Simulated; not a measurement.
Input (RI-MP2/def2-TZVPP):
A basis named .json is the Basis Set Exchange file of that set.

Input:
```yaml
crystal:
  periodic: [false, false, false]
  atoms:
    - {symbol: Tl, position_ang: [-0.00000000, -0.00000000, -0.47480352]}
    - {symbol: Cl, position_ang: [0.00000000, 0.00000000, 2.26229912]}
basis:
  gaussian:
    orbitals: def2-TZVPP
    fitting: {mean_field: def2-universal-jkfit, correlation: def2-TZVPP-RIFIT.json}
total_charge: -1
magnetization: {spin_polarized: true, initial_magnetization: 1}
correlation: {method: mp2, electrons: outside_noble_gas}
```

Output:

```
Functional definition: HF
integrals: 0.03 GiB planned
379 factors; integrals over basis functions are off by at most 1.4e0 eV
307 factors; integrals over basis functions are off by at most 7.9e-1 eV
mean field: 0.19 GiB planned
mean field evaluation 1: about -17172.6837 eV, gradient 9.6e0 eV
mean field evaluation 2: about -17173.1052 eV, gradient 5.9e0 eV
mean field evaluation 4: about -17173.2854 eV, gradient 6.8e-1 eV
mean field evaluation 8: about -17172.8237 eV, gradient 3.9e0 eV
mean field evaluation 16: about -17173.1794 eV, gradient 1.7e0 eV
mean field -17173.30316230 eV, -631.1072507315 hartree, gradient 1.6e-6 eV, S^2 0.759374; 4 other end points of the search recorded, 0 dependent functions left out
14 core orbitals not correlated, not the lowest: weight in the atoms' cores, before any rotation towards them, 0.980 or more for the frozen orbitals, at most 0.028 for the correlated occupied ones
reference -17173.30316230 eV, -631.1072507315 hartree; 6, 5 occupied and 72, 73 virtual orbitals, 307 factors
second order -6.38976440 eV of doubles, -0.00000000 eV of singles
Total energy: -17179.69292670 eV, -631.3420702420 hartree
```
